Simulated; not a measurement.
Values are calculated unless marked as measured or tabulated.
Nb3+, 38 electrons, occupied as [Kr] 5d2 (not the ground configuration).

Code: a radial shooting solver on a logarithmic mesh with Libxc functionals. Model: non-relativistic Kohn-Sham, Wu-Cohen GGA, spin-polarised, spherical densities, point nucleus; open shells are filled with parallel spins first (spin-orbit coupling, left out, can overturn this in heavy ions); relativity is left out, which matters for an element this heavy.

Energy parts (eV):
part                       energy
total                 -102075.082
kinetic                102028.447
electron-nucleus      -241405.195
Hartree                 40417.183
exchange-correlation    -3115.516

Orbitals (lengths in bohr, moments of r in powers of bohr):
[
 {"orbital": "1s up", "occ.": "1", "eigenvalue (eV)": "-18404.00", "<r^4>": "8.703e-06"},
 {"orbital": "1s down", "occ.": "1", "eigenvalue (eV)": "-18404.00", "<r^4>": "8.703e-06"},
 {"orbital": "2s up", "occ.": "1", "eigenvalue (eV)": "-2574.353", "<r^4>": "0.001666"},
 {"orbital": "2s down", "occ.": "1", "eigenvalue (eV)": "-2574.291", "<r^4>": "0.001666"},
 {"orbital": "2p up", "occ.": "3", "eigenvalue (eV)": "-2369.815", "<r^4>": "0.001122"},
 {"orbital": "2p down", "occ.": "3", "eigenvalue (eV)": "-2369.768", "<r^4>": "0.001122"},
 {"orbital": "3s up", "occ.": "1", "eigenvalue (eV)": "-467.2871", "<r^4>": "0.08700"},
 {"orbital": "3s down", "occ.": "1", "eigenvalue (eV)": "-467.2480", "<r^4>": "0.08698"},
 {"orbital": "3p up", "occ.": "3", "eigenvalue (eV)": "-389.5294", "<r^4>": "0.09125"},
 {"orbital": "3p down", "occ.": "3", "eigenvalue (eV)": "-389.4854", "<r^4>": "0.09121"},
 {"orbital": "3d up", "occ.": "5", "eigenvalue (eV)": "-247.2780", "<r^4>": "0.09793"},
 {"orbital": "3d down", "occ.": "5", "eigenvalue (eV)": "-247.2160", "<r^4>": "0.09786"},
 {"orbital": "4s up", "occ.": "1", "eigenvalue (eV)": "-100.1296", "<r^4>": "3.273"},
 {"orbital": "4s down", "occ.": "1", "eigenvalue (eV)": "-99.9125", "<r^4>": "3.287"},
 {"orbital": "4p up", "occ.": "3", "eigenvalue (eV)": "-77.6568", "<r^4>": "4.637"},
 {"orbital": "4p down", "occ.": "3", "eigenvalue (eV)": "-77.4617", "<r^4>": "4.667"},
 {"orbital": "5d up", "occ.": "2", "eigenvalue (eV)": "-17.2590", "<r^4>": "369.4"}
]

The highest occupied level is 5d up at -17.259 eV. Spin moment in Bohr magnetons: 2. Virial ratio -V/T = 2.00046.

Run on one thread of a shared host, so times are rough (Arm Neoverse N1): 0.23 s of CPU time, 0.23 s wall, 16 iterations on 2501 mesh points.
